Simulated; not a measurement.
Reactions of `[SiH3]C#CS[SiH3]`.

Program: an electronic-structure code. Geometries: PBE0-D4/def2-TZVP. ΔE: electronic, gas phase. CBS: MP2 limit from def2 TZ/QZ plus the TZ coupled-cluster correction, frozen cores. This one scheme is used for every species. For As, Br, Ge outer-core shells are correlated without core-valence functions, which leaves a few kJ/mol of doubt a bond. Scalar relativity is left out up to krypton. One conformer a species, not always the lowest.

| reaction | MP2/CBS(def2) (kJ/mol) | CCSD(T)/CBS(def2) (kJ/mol) |
| --- | --- | --- |
| `[SiH3]C#CS[SiH3]` + `O[SiH2][SiH2]O` → `O[SiH2][SiH2]O[SiH3]` + `C#CS[SiH3]` | -57 | -60 |
| `[SiH3]C#CS[SiH3]` → `C#CS[SiH3]` + `[SiH2]` | 302 | 278 |
| `[SiH3]C#CS[SiH3]` + `S[CH2][GeH3]` → `[SiH3]S[CH2][GeH3]` + `C#CS[SiH3]` | -15 | -14 |
| `[SiH3]C#CS[SiH3]` + `N[SiH2]S` → `N[SiH2]S[SiH3]` + `[SiH3]C#CS` | -2 | -3 |
| `[SiH3]C#CS[SiH3]` + H₂ → `C#CS[SiH3]` + SiH₄ | 32 | 22 |
| `[SiH3]C#CS[SiH3]` + `C=C(F)S` → `C=C(F)S[SiH3]` + `[SiH3]C#CS` | 3 | 1 |
| `[SiH3]C#CS[SiH3]` + `[OH][Al]([Cl])[Br]` → `[SiH3][O][Al]([Cl])[Br]` + `C#CS[SiH3]` | -63 | -65 |
| `[SiH3]C#CS[SiH3]` + H₂S → `[SiH3]C#CS` + `[SiH3]S` | 10 | 7 |
| `[SiH3]C#CS[SiH3]` → `C=C1[SiH2][SiH2]S1` | -79 | -89 |
| `[SiH3]C#CS[SiH3]` + `CO[AsH2]` → `CO[AsH][SiH3]` + `C#CS[SiH3]` | 29 | 26 |

Largest T1 diagnostic: 0.014, for `[SiH2]`.

Wall times of runs on species here (2 to 13 atoms): PBE0-D4/def2-TZVP relaxation (21 runs), 0.15 s to 3.7 min each; PBE0-D4/def2-TZVP vibrational analysis (17 runs), 0.15 s to 13 min each. They ran on 2 to 4 threads of various AMD EPYC and Arm Neoverse processors (where recorded). Some hosts were shared, so the times are rough. The program was a development build.
